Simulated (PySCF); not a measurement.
Molecule: `C1C(OC=O)=CCC1`, C$_{6}$H$_{8}$O$_{2}$.

Bonds (- single, = double, # triple, : aromatic): O1=C2, C2-O3, O3-C4, C4=C5, C5-C6, C6-C7, C7-C8, C8-C4. C2 carries H9; C5 carries H10; C6 carries H11, H12; C7 carries H13, H14; C8 carries H15, H16.

Frames of a GFN2-xTB Langevin trajectory at 400 K; GIAO PBE0/pcSseg-1 shieldings in PySCF 2.14, gas phase, non-relativistic; equivalent atoms averaged within each frame.

Referencing at the same level of theory: H2O for ¹⁷O (336.08 ppm); ¹³C (186.93 ppm) and ¹H (31.72 ppm) vs TMS. The references are static minima.

Problem. How do the shifts (ppm) fluctuate along the trajectory?

Solution. 
```tsv
time (fs)	O1	O3	C4	C2	C5	C8	C6	C7	H9	H10
250	452.0	247.8	169.6	164.2	124.2	40.7	26.3	17.1	8.63	5.83
425	458.4	237.2	159.5	163.0	123.1	38.4	32.2	19.4	9.02	5.58
625	435.6	267.0	161.6	155.5	111.8	43.5	41.3	24.6	8.36	4.44
800	468.9	262.1	152.4	165.3	112.3	44.7	34.0	26.2	8.86	6.12
1000	484.9	287.3	158.8	174.5	118.3	35.1	21.9	18.1	9.19	6.57
mean of frames	459.9	260.3	160.4	164.5	117.9	40.5	31.1	21.1	8.81	5.71
standard deviation	18.4	19.1	6.2	6.8	5.8	3.9	7.4	4.1	0.32	0.80
```

5 frames give an uncertainty of the mean of about the standard deviation over 2.2 at best, since frames this close in time may not be independent; classical motion lacks zero-point vibration, and the reference would need the same averaging.

Cost: 5 timed runs behind this (PBE0/pcSseg-1 NMR shielding; inputs of 16 atoms) took 21 s of wall time each, on one thread (processor not recorded).
